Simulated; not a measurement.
Am93+, configuration [He].

Calculated with a radial shooting solver on a logarithmic mesh with Libxc functionals: Dirac Kohn-Sham, PBE, spin-unpolarised, spherical densities, point nucleus.

Energy parts (Ry):
| part | energy |
|---|---|
| total | -20831.7895 |
| kinetic | 28884.7378 |
| electron-nucleus | -49864.1801 |
| Hartree | 298.1547 |
| exchange-correlation | -150.5019 |

Orbitals (lengths in bohr, moments of r in powers of bohr; <r^-3> diverges for s and p1/2; r(90%) holds 90 % of the orbital's charge):
| orbital | occ. | eigenvalue (Ry) | <r^-3> | <r> | r(90%) | small-component weight |
|---|---|---|---|---|---|---|
| 1s1/2 | 2 | -10286.90 | - | 0.01292 | 0.0240 | 1.39e-01 |

The highest occupied level is 1s1/2 at -139960 eV. Summed over all electrons, <r^2> = 0.0004710 bohr^2, which gives a Langevin (diamagnetic) susceptibility term of -0.000373 x 10^-6 cm^3/mol.

Timing: the calculation behind this needed 0.02 s of wall time on one thread (processor not recorded).
